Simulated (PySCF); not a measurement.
A GIAO shielding run with PySCF 2.14 (density fitting, non-relativistic, gas phase) on `C(C(F)(F)Cl)BCl`, C2H3BCl2F2:

```
$ OMP_NUM_THREADS=1 python probes_run.py task.json out

{"job": {"kind": "nmr", "xc": "B97-D", "basis": "pcSseg-1", "pop": false}, "charge": 0, "multiplicity": 1}
F     -1.085806     1.016263    -1.681007
C     -1.324116    -0.282584    -1.460111
F     -1.738500    -0.397935    -0.192386
Cl    -2.670888    -0.780939    -2.525440
C     -0.084590    -1.102957    -1.697245
B      1.126887    -0.703514    -0.782250
Cl     2.638081    -1.554339    -0.983245
H     -0.321335    -2.168308    -1.538979
H      0.208654    -1.020184    -2.756602
H      1.082999     0.154500     0.058453
```

Hardware: 1 thread of an Arm Neoverse V1, shared host.

Q: How large is the calculation?

A: 72 electrons, 148 basis functions and 812 auxiliary functions.

Q: How long does it take, and how much memory does it need?

A: 18 s of wall time, with 14 SCF cycles; peak memory 0.75 GiB. Times on a shared host scatter by some tens of per cent.

Q: And these other runs on the same molecule and hardware: GIAO shielding at B97-2/pcSseg-1; GIAO shielding at BP86/pcSseg-1; GIAO shielding at CAM-B3LYP/pcSseg-1; GIAO shielding at KT2/pcSseg-1; GIAO shielding at LDA/pcSseg-1; GIAO shielding at OPBE/pcSseg-1?

A: B97-2/pcSseg-1: 148 functions, 13 s; BP86/pcSseg-1: 148 functions, 18 s; CAM-B3LYP/pcSseg-1: 148 functions, 18 s; KT2/pcSseg-1: 148 functions, 18 s; LDA/pcSseg-1: 148 functions, 14 s; OPBE/pcSseg-1: 148 functions, 18 s.
